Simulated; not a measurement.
**Ligand exchange: C6H3FZr + C3H8MgO → C6H4OZr + C3H7FMg**

Gas-phase species: C6H3FZr `C#[C][Zr]([F])([C]#C)[C]#C`, singlet; C3H8MgO `C[CH](C)[Mg][OH]`, singlet; C6H4OZr `C#[C][Zr]([OH])([C]#C)[C]#C`, singlet; C3H7FMg `C[CH](C)[Mg][F]`, singlet. The partners trade F for OH: Zr–F and Mg–OH bonds give way to Zr–OH and Mg–F.

Shapes, held fixed at every level: PBE0-D4/def2-TZVP. Flexible molecules stand in one conformer, not always the lowest. Programs: an electronic-structure code. The zero-point and thermal change to 298 K, harmonic and unscaled (PBE0-D4/def2-TZVP), is -0.2 kJ/mol.

(1) Estimate ΔH(298 K) of this reaction.

## Answers

(1) MP2/def2-TZVPP gives ΔH(298 K) = -26.1 kJ/mol; the levels span -34.8 to -21.5. The median of the levels is -23.2. No measured value is set beside it here. For atoms past krypton def2 sets carry core potentials with scalar relativity. Outer-core shells of Mg, Zr are correlated, in sets that cover them unevenly. Sets without diffuse functions underbind ionic bonds of s-block metals.

```csv
level,kind,ΔH(298 K) (kJ/mol)
HF/def2-TZVPP,Hartree–Fock,-22.7
BHLYP-D4/def2-TZVPP,global hybrid,-23.6
PBE0-D4/def2-TZVPP,global hybrid,-22.0
wB97X-V/def2-TZVPP,range-separated hybrid,-21.5
B2PLYP/def2-TZVPP,double hybrid,-21.8
MP2/def2-SVP,perturbation theory,-34.8
CCSD/def2-SVP,coupled cluster or CI,-32.9
MP2/def2-TZVPP,perturbation theory,-26.1
```

Cost: 28 timed runs behind this (inputs of 11 to 13 atoms) needed 2.5 s to 5.3 min of wall time each (median 9 s), on 2 to 4 threads of various AMD EPYC and Arm Neoverse processors (where recorded), plus one NVIDIA H100 GPU for 7 of the runs. Some hosts and some GPUs were shared with other jobs. The program was a development build.
